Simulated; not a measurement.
Values are calculated unless marked as measured or tabulated.
All-electron atom: the curium ion Cm4+ in [Xe] 4f14 5d10 5f6 6s1 6p6 6f1 (not the ground configuration).

Code: a radial shooting solver on a logarithmic mesh with Libxc functionals. Model: scalar-relativistic Kohn-Sham, PBE, spin-polarised, spherical densities, finite nucleus; open shells are filled with parallel spins first (spin-orbit coupling, left out, can overturn this in heavy ions); Fermi nuclear charge, rms radius 5.8153 fm.

Energy parts (hartree):
part                       energy
total                 -31193.7344
kinetic                37326.3984
electron-nucleus      -79374.4282
Hartree                11362.4719
exchange-correlation    -508.1765

Orbitals (lengths in bohr, moments of r in powers of bohr; <r^-3> diverges for s and p1/2):
| orbital | occ. | eigenvalue (hartree) | <r^-3> | <r^2> |
|---|---|---|---|---|
| 1s up | 1 | -4731.566 | - | 0.0002317 |
| 1s down | 1 | -4731.563 | - | 0.0002317 |
| 2s up | 1 | -901.0818 | - | 0.003441 |
| 2s down | 1 | -901.0792 | - | 0.003441 |
| 2p up | 3 | -737.7750 | 57040 | 0.003149 |
| 2p down | 3 | -737.7725 | 57040 | 0.003149 |
| 3s up | 1 | -232.1249 | - | 0.02205 |
| 3s down | 1 | -232.0932 | - | 0.02205 |
| 3p up | 3 | -187.2312 | 14070 | 0.02404 |
| 3p down | 3 | -187.1979 | 14070 | 0.02404 |
| 3d up | 5 | -150.6905 | 1502 | 0.02010 |
| 3d down | 5 | -150.6641 | 1502 | 0.02009 |
| 4s up | 1 | -62.07173 | - | 0.1008 |
| 4s down | 1 | -62.04999 | - | 0.1008 |
| 4p up | 3 | -47.42263 | 3786 | 0.1189 |
| 4p down | 3 | -47.40389 | 3784 | 0.1189 |
| 4d up | 5 | -33.52676 | 371.5 | 0.1291 |
| 4d down | 5 | -33.50585 | 371.4 | 0.1290 |
| 4f up | 7 | -19.12856 | 84.57 | 0.1250 |
| 4f down | 7 | -19.09676 | 84.56 | 0.1248 |
| 5s up | 1 | -15.58699 | - | 0.4210 |
| 5s down | 1 | -15.48701 | - | 0.4186 |
| 5p up | 3 | -10.96705 | 938.4 | 0.5377 |
| 5p down | 3 | -10.83766 | 948.9 | 0.5338 |
| 5d up | 5 | -6.31891 | 76.89 | 0.7289 |
| 5d down | 5 | -6.16010 | 78.06 | 0.7230 |
| 6s up | 1 | -3.81351 | - | 1.889 |
| 6s down | 0 | -3.64363 | - | 1.929 |
| 6p up | 3 | -2.60656 | 179.3 | 2.713 |
| 6p down | 3 | -2.47481 | 168.7 | 2.807 |
| 5f up | 6 | -2.04670 | 9.720 | 1.456 |
| 5f down | 0 | -1.87358 | 9.669 | 1.506 |
| 6f up | 1 | -0.68602 | 0.8450 | 14.93 |

The highest occupied level is 6f up at -18.668 eV. The configuration is held as typed, so some empty levels lie below it. The density falls to 0.001 e/bohr^3 at r = 4.38 bohr. The electron density at the nucleus is 9.648e+06 e/bohr^3 (large components only). Summed over all electrons, <r^2> = 57.79 bohr^2, which gives a Langevin (diamagnetic) susceptibility term of -45.8 x 10^-6 cm^3/mol. The spin density at the nucleus is 2319 e/bohr^3 (1s 7, 2s -1, 3s -23, 4s 22, 5s -87, 6s 2401). Spin moment in Bohr magnetons: 8.

Run time: the calculation behind this took 0.32 s of wall time on one thread (processor not recorded).
